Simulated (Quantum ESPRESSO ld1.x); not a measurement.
The run below uses ld1.x (Quantum ESPRESSO 7.5).

```
 &input
    atom='Pa',
    iswitch=1,
    rel=1,
    lsd=1,
    dft='SLA-VWN',
    config='[Kr] 4d10 4f14 5s2 5p0 6s0',
    verbosity='high',
    prefix='ld1',
    max_out_wfc=37,
    file_charge='ld1.rho',
 /
```

Command: `OMP_NUM_THREADS=1 ld1.x < ld1.in > ld1.out`

Output:

```
     Program LD1 v.7.5 starts

     --------------------------- All-electron run ----------------------------

     scalar relativistic calculation

     atomic number is 91.00
     dft =SLA-VWN   lsd =1 sic =0 latt =0  beta=0.20 tr2=1.0E-14
     Exchange-correlation= SLA-VWN
                           (   1   2   0   0   0   0   0)
     mesh =2141 r(mesh) = 100.39782 a.u. xmin = -8.00 dx = 0.00800
     1 Ry =  13.60569312 eV, c = 137.03599908

     n l     nl                  e(Ry)          e(Ha)          e(eV)
     1 0     1S 1( 1.00)   -8364.001267381   -4182.000633691-113798.0345243
     2 0     2S 1( 1.00)   -1605.913109059    -802.956554529 -21849.5609440
     2 1     2P 1( 3.00)   -1348.861274060    -674.430637030 -18352.1925603
     3 0     3S 1( 1.00)    -447.000396787    -223.500198393  -6081.7502245
     3 1     3P 1( 3.00)    -375.422547573    -187.711273786  -5107.8839737
     4 0     4S 1( 1.00)    -154.601768828     -77.300884414  -2103.4642229
     4 1     4P 1( 3.00)    -130.964360830     -65.482180415  -1781.8609035
     3 2     3D 1( 5.00)    -312.603289656    -156.301644828  -4253.1844283
     4 2     4D 1( 5.00)    -106.980288489     -53.490144245  -1455.5409754
     4 3     4F 1( 7.00)     -81.540137227     -40.770068614  -1109.4100843
     5 0     5S 1( 1.00)     -72.833235451     -36.416617726   -990.9466507
     5 1     5P 1( 0.00)     -64.217329550     -32.108664775   -873.7212790
     6 0     6S 1( 0.00)     -42.872233125     -21.436116563   -583.3064474
     1 0     1S 2( 1.00)   -8364.001267381   -4182.000633691-113798.0345243
     2 0     2S 2( 1.00)   -1605.913109059    -802.956554529 -21849.5609440
     2 1     2P 2( 3.00)   -1348.861274060    -674.430637030 -18352.1925603
     3 0     3S 2( 1.00)    -447.000396787    -223.500198393  -6081.7502245
     3 1     3P 2( 3.00)    -375.422547573    -187.711273786  -5107.8839737
     4 0     4S 2( 1.00)    -154.601768828     -77.300884414  -2103.4642229
     4 1     4P 2( 3.00)    -130.964360830     -65.482180415  -1781.8609035
     3 2     3D 2( 5.00)    -312.603289656    -156.301644828  -4253.1844283
     4 2     4D 2( 5.00)    -106.980288489     -53.490144245  -1455.5409754
     4 3     4F 2( 7.00)     -81.540137227     -40.770068614  -1109.4100843
     5 0     5S 2( 1.00)     -72.833235451     -36.416617726   -990.9466507
     5 1     5P 2( 0.00)     -64.217329550     -32.108664775   -873.7212790
     6 0     6S 2( 0.00)     -42.872233125     -21.436116563   -583.3064474

     final scf error:  2.1E-15 reached in  26 iterations

     Etot =  -53650.420358 Ry,  -26825.210179 Ha, -729951.155304 eV
     Total magnetization:    0.00 Bohr mag.

     Ekin =   62986.145280 Ry,   31493.072640 Ha,  856970.163683 eV
     Encl = -131968.374471 Ry,  -65984.187236 Ha,-1795521.204998 eV
     Eh   =   16167.544834 Ry,    8083.772417 Ha,  219970.653558 eV
     Exc  =    -835.736000 Ry,    -417.868000 Ha,  -11370.767547 eV

     normalization and overlap integrals

     s(1S/1S) =  1.000000  <r> =   0.0139  <r2> =    0.0003  r(max) =   0.0083
     s(1S/2S) = -0.052729
     s(1S/3S) = -0.023085
     s(1S/4S) = -0.011798
     s(1S/5S) = -0.006533
     s(1S/6S) = -0.004354
     s(2S/2S) =  1.000000  <r> =   0.0582  <r2> =    0.0040  r(max) =   0.0491
     s(2S/3S) = -0.015184
     s(2S/4S) = -0.007375
     s(2S/5S) = -0.004032
     s(2S/6S) = -0.002675
     s(2P/2P) =  1.000000  <r> =   0.0541  <r2> =    0.0036  r(max) =   0.0418
     s(2P/3P) = -0.011477
     s(2P/4P) = -0.005330
     s(2P/5P) = -0.002924
     s(3S/3S) =  1.000000  <r> =   0.1501  <r2> =    0.0258  r(max) =   0.1388
     s(3S/4S) = -0.005479
     s(3S/5S) = -0.002872
     s(3S/6S) = -0.001880
     s(3P/3P) =  1.000000  <r> =   0.1541  <r2> =    0.0275  r(max) =   0.1410
     s(3P/4P) = -0.004522
     s(3P/5P) = -0.002375
     s(4S/4S) =  1.000000  <r> =   0.3234  <r2> =    0.1179  r(max) =   0.3089
     s(4S/5S) = -0.002107
     s(4S/6S) = -0.001324
     s(4P/4P) =  1.000000  <r> =   0.3467  <r2> =    0.1363  r(max) =   0.3293
     s(4P/5P) = -0.001785
     s(3D/3D) =  1.000000  <r> =   0.1399  <r2> =    0.0229  r(max) =   0.1155
     s(3D/4D) = -0.003346
     s(4D/4D) =  1.000000  <r> =   0.3572  <r2> =    0.1464  r(max) =   0.3293
     s(4F/4F) =  1.000000  <r> =   0.3481  <r2> =    0.1404  r(max) =   0.2851
     s(5S/5S) =  1.000000  <r> =   0.6253  <r2> =    0.4352  r(max) =   0.6146
     s(5S/6S) = -0.000966
     s(5P/5P) =  1.000000  <r> =   0.6757  <r2> =    0.5096  r(max) =   0.6657
     s(6S/6S) =  1.000000  <r> =   1.0333  <r2> =    1.1870  r(max) =   1.0673
     s(1S/1S) =  1.000000  <r> =   0.0139  <r2> =    0.0003  r(max) =   0.0083
     s(1S/2S) = -0.052729
     s(1S/3S) = -0.023085
     s(1S/4S) = -0.011798
     s(1S/5S) = -0.006533
     s(1S/6S) = -0.004354
     s(2S/2S) =  1.000000  <r> =   0.0582  <r2> =    0.0040  r(max) =   0.0491
     s(2S/3S) = -0.015184
     s(2S/4S) = -0.007375
     s(2S/5S) = -0.004032
     s(2S/6S) = -0.002675
     s(2P/2P) =  1.000000  <r> =   0.0541  <r2> =    0.0036  r(max) =   0.0418
     s(2P/3P) = -0.011477
     s(2P/4P) = -0.005330
     s(2P/5P) = -0.002924
     s(3S/3S) =  1.000000  <r> =   0.1501  <r2> =    0.0258  r(max) =   0.1388
     s(3S/4S) = -0.005479
     s(3S/5S) = -0.002872
     s(3S/6S) = -0.001880
     s(3P/3P) =  1.000000  <r> =   0.1541  <r2> =    0.0275  r(max) =   0.1410
     s(3P/4P) = -0.004522
     s(3P/5P) = -0.002375
     s(4S/4S) =  1.000000  <r> =   0.3234  <r2> =    0.1179  r(max) =   0.3089
     s(4S/5S) = -0.002107
     s(4S/6S) = -0.001324
     s(4P/4P) =  1.000000  <r> =   0.3467  <r2> =    0.1363  r(max) =   0.3293
     s(4P/5P) = -0.001785
     s(3D/3D) =  1.000000  <r> =   0.1399  <r2> =    0.0229  r(max) =   0.1155
     s(3D/4D) = -0.003346
     s(4D/4D) =  1.000000  <r> =   0.3572  <r2> =    0.1464  r(max) =   0.3293
     s(4F/4F) =  1.000000  <r> =   0.3481  <r2> =    0.1404  r(max) =   0.2851
     s(5S/5S) =  1.000000  <r> =   0.6253  <r2> =    0.4352  r(max) =   0.6146
     s(5S/6S) = -0.000966
     s(5P/5P) =  1.000000  <r> =   0.6757  <r2> =    0.5096  r(max) =   0.6657
     s(6S/6S) =  1.000000  <r> =   1.0333  <r2> =    1.1870  r(max) =   1.0673

     ------------------------ End of All-electron run ------------------------
```

Run on one thread of a shared host, so times are rough (Intel(R) Xeon(R) Processor @ 2.60GHz): 0.81 s of CPU time, 0.84 s wall, 26 iterations on 2141 mesh points.
